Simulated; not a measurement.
C12H10N2Ti⁺, that is TiCp2(CN)2 with one electron fewer, relaxed as a doublet with UKS PBE-D4/def2-SVP, starting from the PBE-D4/def2-SVP geometry of the neutral singlet. Force threshold 0.03 eV/Å.

Start:

Cartesian coordinates in Å:
```
Ti 0.297 -0.065 -0.043
C -1.386 1.320 -0.944
C -0.451 1.085 -1.987
C 0.796 1.668 -1.602
C 0.626 2.273 -0.326
C -0.716 2.038 0.097
H -2.436 1.006 -0.938
H -0.634 0.524 -2.911
H 1.729 1.621 -2.175
H 1.397 2.808 0.240
H -1.158 2.376 1.042
C -1.474 -0.674 1.386
C -0.274 -0.939 2.097
C 0.437 -1.962 1.397
C -0.333 -2.339 0.262
C -1.505 -1.528 0.236
H -2.244 0.053 1.669
H 0.072 -0.427 3.002
H 1.423 -2.356 1.667
H -0.061 -3.103 -0.474
H -2.301 -1.575 -0.516
C 1.303 -1.137 -1.537
N 1.884 -1.717 -2.386
C 2.016 0.407 1.059
N 2.991 0.642 1.684
```

```tsv
step	energy (eV)	largest force component (eV/Å)	SCF passes
1	-38655.5085	1.145	49
2	-38655.6166	0.382	32
3	-38655.6375	0.198	28
4	-38655.6404	0.061	30
5	-38655.6416	0.033	29
6	-38655.6435	0.091	31
7	-38655.6450	0.095	32
8	-38655.6459	0.062	33
9	-38655.6470	0.031	31
10	-38655.6474	0.035	32
11	-38655.6476	0.011	33
```

Force components are those of the run's own axes.

End:

Cartesian coordinates in Å:
```
Ti 0.364 -0.080 -0.053
C -1.395 1.388 -0.758
C -0.592 1.087 -1.896
C 0.704 1.630 -1.666
C 0.713 2.241 -0.352
C -0.575 2.075 0.210
H -2.472 1.194 -0.669
H -0.914 0.556 -2.800
H 1.548 1.611 -2.369
H 1.554 2.784 0.094
H -0.907 2.450 1.187
C -1.566 -0.720 1.215
C -0.424 -0.872 2.051
C 0.394 -1.892 1.486
C -0.234 -2.349 0.262
C -1.431 -1.615 0.091
H -2.435 -0.084 1.431
H -0.216 -0.324 2.979
H 1.330 -2.280 1.910
H 0.132 -3.161 -0.378
H -2.156 -1.743 -0.724
C 1.392 -1.092 -1.512
N 2.030 -1.639 -2.352
C 2.074 0.327 1.006
N 3.082 0.508 1.607
```

By distances, no bond broke or formed. The bond that changes most is Ti1–C22, from 2.10 to 2.05 Å (atoms count from 1).

No frequencies were taken in this run, so the end may be a saddle point.

Run time 54 s (2 threads of AMD EPYC 7R13 on a shared host and a share (18 GiB) of an NVIDIA H100 80GB HBM3), peak host memory 0.95 GiB.
